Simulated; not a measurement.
**Energy profile**

The step: BHSF₂ ([F][B]([F])[SH]) + CH₄ → CH₃BF₂ ([CH3][B]([F])[F]) + H₂S; bonds formed: B1–C6, S2–H5; bonds broken: B1–S2, H5–C6 (atoms numbered as in the saddle structure below).

| atom | x (Å) | y (Å) | z (Å) |
| --- | --- | --- | --- |
| B1 | 0.1446 | -0.7120 | -0.3890 |
| S2 | 1.1948 | 0.6875 | -1.5175 |
| F3 | -0.7043 | -1.3348 | -1.2285 |
| F4 | 1.0103 | -1.4524 | 0.3291 |
| H5 | 0.0867 | 0.7240 | -0.2892 |
| C6 | -0.7980 | 0.2725 | 0.7232 |
| H7 | 2.1912 | 0.7751 | -0.6211 |
| H8 | -1.2618 | -0.6318 | 1.1294 |
| H9 | -0.2641 | 0.7708 | 1.5323 |
| H10 | -1.5993 | 0.9009 | 0.3313 |

Electronic energies by CCSD(T) at an estimated basis limit (MP2 extrapolated from triple and quadruple zeta, plus CCSD(T) − MP2 in triple zeta), on PBE0-D4/def2-TZVP structures; CH₅BF₂S, singlet; no counterpoise correction. Basis: def2-TZVPP and def2-QZVPP; cores frozen in the correlated methods. Extrapolation: Hartree–Fock as exp(−7.88 √X), correlation as X^−2.97.

(1) Give the profile in kcal/mol, counted from the separated reactants. (Judge from chemistry; the value comes from the calculation.)

No T1 diagnostic of these runs exceeds 0.013.

Results:

(1) The calculation gives:
| point | kcal/mol |
| --- | --- |
| separated: BHSF₂ (linked as [F][B]([F])[SH]; B1, S2, F3, F4, H7; singlet) + CH₄ (H5, C6, H8, H9, H10; singlet) | 0.00 |
| start structure | -1.29 |
| saddle | 50.73 |
| end structure | 9.04 |
| separated: CH₃BF₂ (linked as [CH3][B]([F])[F]; B1, F3, F4, C6, H8, H9, H10; singlet) + H₂S (S2, H5, H7; singlet) | 11.91 |

For scale, one of the runs: CCSD(T)/def2-TZVPP, 236 basis functions, launched by `dft run in.yaml --threads 4 --pin off --events-out ev --progress --plain --max-ram 9574MiB`. The run took 2.5 min on 4 CPU threads of an Intel Xeon (shared host), with 4.6 GiB of host memory at its peak.
